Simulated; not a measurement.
Q: Method: Dirac Kohn-Sham, PBEsol, spin-unpolarised, spherical densities, finite nucleus; open shells are shared between the two j in proportion to 2j + 1; Fermi nuclear charge, rms radius of each element as measured or else 0.836 A^(1/3) + 0.57 fm; computed with a radial shooting solver on a logarithmic mesh with Libxc functionals. Each species is in its NIST ground configuration. Rank Sc2+, Lr2+, Lu2+ by Delta-SCF ionisation energy (eV), largest first.

A: Sc2+ 24.817, Lr2+ 21.718, Lu2+ 20.920.

Cost: 6 timed runs behind this needed 0.08 to 0.28 s of wall time each (median 0.22 s), on one thread (processor not recorded).
